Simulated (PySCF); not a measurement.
**Radial density of Np²⁺ (neptunium, charge +2)**

TPSS, [Rn] 5f4 7s1, one real determinant (an excited configuration). Calculation: PySCF 2.14, in ANO-RCC-VTZP (9s8p6d4f2g1h, 120 functions); scalar relativity by spin-free X2C-1e.

| r (bohr) | 4πr²ρ (e/bohr) | 4πr²(ρα − ρβ) |
| --- | --- | --- |
| 0.0111 | 131.3 | 0.0008 |
| 0.0186 | 118.7 | 0.0006 |
| 0.0314 | 167.0 | 0.0047 |
| 0.0527 | 168.3 | 0.0050 |
| 0.0887 | 154.7 | 0.0692 |
| 0.149 | 149.4 | 0.4245 |
| 0.251 | 120.6 | 0.7850 |
| 0.422 | 72.32 | 0.0187 |
| 0.710 | 38.28 | 2.0390 |
| 1.19 | 15.29 | 3.2825 |
| 2.01 | 5.359 | 1.1293 |
| 3.38 | 0.6352 | 0.4270 |
| 5.68 | 0.04212 | 0.0419 |
| 9.56 | 6.236e-05 | 0.0001 |

Densities and radii are taken from the X2C orbitals without a picture-change correction, which distorts them close to the nucleus.

⟨L²⟩ = 35.71 against 42 for a pure I term, so this real determinant mixes terms. Spin-orbit coupling, absent here, splits the open shell strongly. The s, p, d and f populations moved away from the nominal configuration during the SCF.
